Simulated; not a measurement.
Program: an electronic-structure code. Geometries: PBE0-D4/def2-TZVP. ΔE: electronic, gas phase. CCSD(T)/CBS is the MP2 limit (def2-TZVPP, def2-QZVPP) plus CCSD(T) − MP2 in def2-TZVPP, frozen cores. DFT in def2-TZVPP. B3LYP here is the variant with VWN-RPA as its local correlation; programs differ in this. Elements past krypton have def2 core potentials. For Te outer-core shells are correlated without core-valence functions, which leaves a few kJ/mol of doubt a bond. One conformer a species, not always the lowest.

`C=C[Te]C=C` + `C[SiH2]OB(O)O` → `C=C[Te][SiH2]C` + `C=COB(O)O`  (redistribution)

```tsv
level	ΔE (kJ/mol)	difference from CCSD(T)/CBS
r2SCAN-D4	64.9	-7.3
PBE0-D4	53.1	-19.1
B3LYP-D4	66.5	-5.7
ωB97X-V	61.9	-10.3
ωB97M-V	64.3	-7.9
B2PLYP	71.1	-1.1
r2SCAN	65.2	-7.0
B3LYP	66.7	-5.5
MP2/def2-TZVPP	75.8	3.6
SCS-MP2/def2-TZVPP	77.6	5.4
CCSD/def2-TZVPP	72.8	0.6
CCSD(T)/def2-TZVPP	72.5	0.3
HF/def2-QZVPP	70.7	-1.5
MP2/def2-QZVPP	76.4	4.2
HF/CBS(def2)	71.0	-1.2
CCSD/CBS(def2)	72.6	0.4
CCSD(T)/CBS	72.2	0
```

Largest T1 diagnostic among the species: 0.012.

In def2-TZVPP, CCSD(T) changes the Hartree–Fock value by +4.0 kJ/mol (the triples alone add −0.3 kJ/mol) and MP2 changes it by +7.3 kJ/mol.

CCSD(T)/CBS has its own doubt, a few kJ/mol and more with outer-core shells, so smaller differences from it don't rank the levels.

Wall-clock times of runs on species here (11 to 13 atoms): PBE0-D4/def2-TZVPP single point (4 runs), 2.6 to 7.5 s each on 2 to 4 threads, plus one NVIDIA H100 GPU for 2 of the runs; PBE0-D4/def2-TZVP vibrational analysis (3 runs), 2.4 to 3.7 min each on 2 to 4 threads, plus one NVIDIA H100 GPU for one of the runs. They ran on AMD EPYC 7R13 or Arm Neoverse V1. The hosts and some GPUs were shared, and the program was a development build.
